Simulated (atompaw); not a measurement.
**Pseudopotential generation for gold (Au): PAW (atompaw), LDA (PW92), scalar-relativistic.**

Input for atompaw 4.2.0.5:

```
Au 79
LDA-PW scalarrelativistic loggrid 2001 logderivrange -3 5 201
6 6 5 4 0 0
6 0 1
6 1 0
0 0 0
c
c
c
c
c
v
c
c
c
c
v
c
c
v
c
2
3.00 2.65 2.20 2.40
y
-0.05
n
y
1.35
n
y
1.2
n
custom polynom vanderbiltortho sinc
bessel
2.80
2.80
3.00
3.00
3.00
2.65
PWSCFOUT
UPFDX 0.0125d0 UPFXMIN -7.d0 UPFZMESH 79.d0
END
```

Command:

```bash
atompaw < Au.input > Au.log
```

Resulting log (summary file):

```
Completed calculations for Au (AE)

 Exchange-correlation type: LDA, Perdew-Wang correlation

 Radial integration grid is logarithmic
 r0 =   8.6915222E-05 h =   6.8663025E-03   n =      2001 rmax =   8.0000000E+01

 Scalar relativistic calculation

 AEatom converged in  36 iterations
   nz     =  79.00
   delta  =       1.945559365997E-16

 All Electron Orbital energies:
  n  l      occupancy      energy
  1  0      2.0000000E+00 -5.9330790E+03
  2  0      2.0000000E+00 -1.0469157E+03
  3  0      2.0000000E+00 -2.4707388E+02
  4  0      2.0000000E+00 -5.3578651E+01
  5  0      2.0000000E+00 -7.9949964E+00
  6  0      1.0000000E+00 -4.4708003E-01
  2  1      6.0000000E+00 -9.0531163E+02
  3  1      6.0000000E+00 -2.0601288E+02
  4  1      6.0000000E+00 -4.0112172E+01
  5  1      6.0000000E+00 -4.4143732E+00
  6  1      0.0000000E+00 -6.4831352E-02
  3  2      1.0000000E+01 -1.6210687E+02
  4  2      1.0000000E+01 -2.3950756E+01
  5  2      1.0000000E+01 -5.2300149E-01
  4  3      1.4000000E+01 -5.9961745E+00

 Total energy
   Total                    :   -38002.72940804676909

 ---
 Completed calculations for Au (SC)

 Exchange-correlation type: LDA, Perdew-Wang correlation

 Radial integration grid is logarithmic
 r0 =   8.6915222E-05 h =   6.8663025E-03   n =      2001 rmax =   8.0000000E+01

 Scalar relativistic calculation

 SCatom converged in   3 iterations
   nz     =  79.00
   delta  =       2.618674463598E-17

 Valence Electron Orbital energies:
  n  l      occupancy      energy
   6  0      1.0000000E+00 -4.4708003E-01
   6  1      0.0000000E+00 -6.4831352E-02
   5  2      1.0000000E+01 -5.2300149E-01

 Total energy
   Total                    :   -38002.72940804681275
   Valence                  :     -753.92203415197514

 PAW parameters:
       lmax =            2
         rc =    3.0038841556484557
        irc =         1523
   rc_shape =    2.6546396421248351
    rc_vloc =    2.2054070162984312
    rc_core =    2.4113273855023829
   Vloc: truncated form - Vps(r)=A.sin(qr)/r for r<rc
   Projector type: polynomial pseudization + Vanderbilt ortho.
   Sinc^2 compensation charge shape zeroed at   2.6546E+00

 Number of basis functions     6
 No.   n  nodes  l      Energy         Cp coeff         Occ
  1    6    5    0   -0.4470800E+00  0.9752427E+03  0.1000000E+01
  2  999    6    0   -0.5000000E-01  0.8923307E+02  0.0000000E+00
  3    6    4    1   -0.6483135E-01  0.4436590E+03  0.0000000E+00
  4  999    5    1    0.1350000E+01  0.3038823E+01  0.0000000E+00
  5    5    2    2   -0.5230015E+00  0.8842153E-01  0.1000000E+02
  6  999    3    2    0.1200000E+01 -0.5554332E+01  0.0000000E+00

 Eigenvalues of overlap operator (in the basis of projectors):
    1        4.91486834E-02
    2        5.83190212E-02
    3        2.98905637E+00
    4        7.68887321E+01
    5        1.78275752E+02
    6        3.26200999E+02

 Orbital leakage outside PAW augmentation regions
   orb  is_core?  %out_of_sphere
   1 0    T           0.00
   2 0    T           0.00
   3 0    T           0.00
   4 0    T           0.00
   5 0    T           0.00
   6 0    F          37.47
   2 1    T           0.00
   3 1    T           0.00
   4 1    T           0.00
   5 1    T           0.04
   6 1    F          79.95
   3 2    T           0.00
   4 2    T           0.00
   5 2    F           5.25
   4 3    T           0.00

 Summary of PAW energies
   Total valence energy     :   -753.92203729860591
   Smooth energy            :      8.77211670486247
   One center               :   -762.69415400346838
   Smooth kinetic           :      8.53510817191843
   Vloc energy              :      0.07124486088425
   Smooth exch-corr         :     -3.10633470233322
   One-center xc            :   -700.50232720193605
```

The run took about 10 s on one core of a shared server CPU.
